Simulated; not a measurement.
Species: Sg+. Configuration: [Rn] 5f14 7s2 7p3 (not the ground configuration).

Calculated with a radial shooting solver on a logarithmic mesh with Libxc functionals: Dirac Kohn-Sham, BLYP, spin-unpolarised, spherical densities, finite nucleus; open shells are shared between the two j in proportion to 2j + 1; Fermi nuclear charge, rms radius 5.97 fm (estimated from 0.836 A^(1/3) + 0.57 fm).

Energy parts (eV):
total: -1108759.61
kinetic: 1495594.69
electron-nucleus: -2988070.10
Hartree: 400849.84
exchange-correlation: -17134.04

Orbitals (lengths in bohr, moments of r in powers of bohr; r(max) is where P^2 peaks; r(90%) holds 90 % of the orbital's charge):
| orbital | occ. | eigenvalue (eV) | r(max) | <r^4> | <r> | r(90%) |
|---|---|---|---|---|---|---|
| 1s1/2 | 2 | -165147.8 | 0.006081 | 8.827e-08 | 0.01088 | 0.0205 |
| 2s1/2 | 2 | -32694.32 | 0.03845 | 0.00001101 | 0.04470 | 0.0718 |
| 2p1/2 | 2 | -31764.77 | 0.02596 | 5.921e-06 | 0.03523 | 0.0611 |
| 2p3/2 | 4 | -23792.41 | 0.03692 | 0.00001509 | 0.04757 | 0.0775 |
| 3s1/2 | 2 | -8628.675 | 0.1098 | 0.0003930 | 0.1176 | 0.175 |
| 3p1/2 | 2 | -8183.640 | 0.1004 | 0.0003217 | 0.1092 | 0.167 |
| 3p3/2 | 4 | -6280.606 | 0.1218 | 0.0006320 | 0.1313 | 0.197 |
| 3d3/2 | 4 | -5582.412 | 0.09253 | 0.0003852 | 0.1122 | 0.175 |
| 3d5/2 | 6 | -5235.468 | 0.09792 | 0.0004604 | 0.1184 | 0.183 |
| 4s1/2 | 2 | -2393.368 | 0.2431 | 0.007494 | 0.2528 | 0.362 |
| 4p1/2 | 2 | -2180.380 | 0.2377 | 0.007322 | 0.2488 | 0.361 |
| 4p3/2 | 4 | -1650.515 | 0.2774 | 0.01318 | 0.2898 | 0.418 |
| 4d3/2 | 4 | -1316.847 | 0.2635 | 0.01279 | 0.2820 | 0.417 |
| 4d5/2 | 6 | -1226.537 | 0.2741 | 0.01483 | 0.2934 | 0.432 |
| 4f5/2 | 6 | -787.1736 | 0.2262 | 0.01285 | 0.2738 | 0.418 |
| 4f7/2 | 8 | -761.2588 | 0.2307 | 0.01377 | 0.2791 | 0.426 |
| 5s1/2 | 2 | -594.7773 | 0.4888 | 0.1149 | 0.5066 | 0.714 |
| 5p1/2 | 2 | -502.9939 | 0.4957 | 0.1287 | 0.5179 | 0.735 |
| 5p3/2 | 4 | -358.4119 | 0.5726 | 0.2344 | 0.6018 | 0.854 |
| 5d3/2 | 4 | -224.4603 | 0.5984 | 0.3350 | 0.6470 | 0.936 |
| 5d5/2 | 6 | -203.4636 | 0.6214 | 0.3954 | 0.6741 | 0.976 |
| 5f5/2 | 6 | -51.0550 | 0.6977 | 1.301 | 0.8477 | 1.31 |
| 5f7/2 | 8 | -47.3293 | 0.7123 | 1.461 | 0.8703 | 1.34 |
| 6s1/2 | 2 | -109.6158 | 1.000 | 2.385 | 1.079 | 1.52 |
| 6p1/2 | 2 | -79.6260 | 1.065 | 3.422 | 1.171 | 1.67 |
| 6p3/2 | 4 | -53.6598 | 1.266 | 7.219 | 1.408 | 2.02 |
| 7s1/2 | 2 | -19.2006 | 2.313 | 78.43 | 2.569 | 3.66 |
| 7p1/2 | 1 | -12.5173 | 2.670 | 156.4 | 3.023 | 4.36 |
| 7p3/2 | 2 | -9.1416 | 3.225 | 331.1 | 3.649 | 5.27 |

The highest occupied level is 7p3/2 at -9.142 eV. The density falls to 0.001 e/bohr^3 at r = 5.12 bohr. The electron density at the nucleus is 2.053e+07 e/bohr^3.

Run time: the calculation behind this took 0.2 s of wall time on one thread (processor not recorded).
